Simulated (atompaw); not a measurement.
# Scattering properties, PAW (atompaw) potential for Cm

curium, PAW, made with atompaw 4.2.0.5 (PBE, scalar-relativistic). Core [Xe] 4f14 5d10, reference 5f7 6s2 6p6 6d1 7s1.5 7p0 (charge +0.5). Waves: 6s (bound); 7s (bound); 6p (bound); 7p (bound, empty); 6d (bound); 6d channel at 4 Ry; 5f (bound); 5f channel at -0.1 Ry. Local part: troulliermartins scheme with l = 4 at 0 Ry, radius 2.20 bohr. Core correction: smooth core density matched at 2.80 bohr. Augmentation charge: gaussian compensation charge, radius 2.35 bohr; PAW radius 3.00 bohr; waves and projectors: bloechl.

The phase is arctan(r·u′/u) with u = r·R(r), unwrapped; energies in Ry, scanned from -6 to 5 Ry. A pole is an energy at which the radial function vanishes at the test radius. The pseudo phase is shifted by a multiple of π to meet the all-electron one at the reference energy, and phase errors are pseudo minus all-electron; the curves can meet again beyond the range given. Levels narrower than the energy grid can be missing from the lists of poles.

**Question.** For each channel, where are the poles, and over which energies does the pseudopotential scatter like the atom?

**Answer.**

| channel | radius (bohr) | reference energy (Ry) | poles, all-electron | poles, pseudo | unbroken range about the reference energy with phases within 0.05 rad | phase error 1 Ry above the reference energy (rad) |
| --- | --- | --- | --- | --- | --- | --- |
| s | 3.02 | -0.52 | -4.32, 1.78 | -4.32, 0.26, 2.32 | below -0.2 | -2.799 |
| p | 3.02 | -0.23 | -1.97, 3.59 | -1.97, 2.19 | below 0.6 | -0.090 |
| d | 3.02 | -0.35 | 0.51 | 0.50 | the whole range | -0.003 |
| f | 3.02 | -0.72 | -0.67, 3.47 | -0.67, 3.78 | below 1.4 | +0.000 |

Phases in the f channel:

| E (Ry) | all-electron | pseudo |
| --- | --- | --- |
| -6.00 | 1.439 | 1.439 |
| -5.52 | 1.434 | 1.434 |
| -5.04 | 1.427 | 1.428 |
| -4.56 | 1.421 | 1.421 |
| -4.08 | 1.413 | 1.413 |
| -3.60 | 1.403 | 1.403 |
| -3.12 | 1.391 | 1.392 |
| -2.64 | 1.377 | 1.377 |
| -2.16 | 1.358 | 1.358 |
| -1.68 | 1.330 | 1.330 |
| -1.20 | 1.275 | 1.276 |
| -0.72 | -1.282 | -1.282 |
| -0.24 | -1.846 | -1.846 |
| 0.24 | -1.961 | -1.960 |
| 0.72 | -2.170 | -2.167 |
| 1.20 | -2.809 | -2.781 |
| 1.68 | -3.987 | -3.938 |
| 2.16 | -4.423 | -4.393 |
| 2.64 | -4.582 | -4.557 |
| 3.12 | -4.668 | -4.641 |
| 3.60 | -4.727 | -4.696 |
| 4.08 | -4.777 | -4.737 |
| 4.56 | -4.832 | -4.774 |

Time and hardware: the atompaw run behind this needed 11 s of wall time on one thread (processor not recorded).
